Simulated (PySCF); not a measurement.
## Spin-Hamiltonian simulation

Molecule: SMILES CC(C)=C(F)C(=O)Br, C$_{5}$H$_{6}$BrFO.

Bonds (- single, = double, # triple, : aromatic): C1-C2 1.497 Å, C2-C3 1.493 Å, C2=C4 1.352 Å, C4-F5 1.333 Å, C4-C6 1.469 Å, C6=O7 1.190 Å, C6-Br8 1.952 Å. C1 carries H9, H10, H11; C3 carries H12, H13, H14.

Relativity neglected, one computed conformer, no solvent model, averaged over atoms made equivalent by symmetry, fast rotation or ring inversion. J couplings at B3LYP/pcJ-1 (pcSseg-1 on Br) (spin–dipole term only in couplings to heteroatoms); GIAO PBE0/pcSseg-1 shieldings; structure optimised with PBE0-D3(BJ)/def2-SVP; PySCF.

Scale: ¹H against TMS (reference shieldings calculated alike).

Shifts (ppm): F5 -120.3, H9/H10/H11 2.08, H12/H13/H14 2.10.
Couplings (Hz): F5–H9, F5–H10, F5–H11: 4.4; F5–H12, F5–H13, F5–H14: 5.7; H9–H10, H9–H11, H10–H11: -17.1; H9–H12, H9–H13, H9–H14, H10–H12, H10–H13, H10–H14 …: -1.1; H12–H13, H12–H14, H13–H14: -16.9.

The 7-spin Hamiltonian (Zeeman plus full scalar coupling among like nuclei) was diagonalised exactly; lines are Lorentzian, 0.7 Hz wide, and the maxima above 3 % are listed with the tallest set to 100.

Problem. Give the ¹H peak list of this spin system at 200 MHz.

Solution. 
Hz from δ = 0 (height): 423.4 (51), 422.4 (74), 421.6 (48), 419.4 (54), 418.6 (90), 417.7 (95), 416.8 (100), 415.0 (65), 414.2 (83), 413.3 (46)

Problem. And at 600 MHz?

Solution. 
| Hz | ppm | height |
| --- | --- | --- |
| 1264.5 | 2.107 | 31 |
| 1263.5 | 2.106 | 85 |
| 1262.4 | 2.104 | 99 |
| 1261.4 | 2.102 | 47 |
| 1258.8 | 2.098 | 32 |
| 1257.8 | 2.096 | 85 |
| 1256.7 | 2.095 | 99 |
| 1255.7 | 2.093 | 48 |
| 1251.8 | 2.086 | 47 |
| 1250.7 | 2.084 | 100 |
| 1249.6 | 2.083 | 87 |
| 1248.6 | 2.081 | 37 |
| 1247.3 | 2.079 | 51 |
| 1246.2 | 2.077 | 100 |
| 1245.2 | 2.075 | 84 |
| 1244.2 | 2.074 | 31 |

Relativistic effects, spin–orbit coupling among them, are left out; they matter for Br and for the light atoms bonded to it.

Timing: of two timed runs behind this (inputs of 14 atoms), the shorter needed 30 s of wall time and the longer 97 s, on one thread of Arm Neoverse V1. Among them: PBE0/pcSseg-1 NMR shielding, 30 s. The hosts were shared with other jobs.
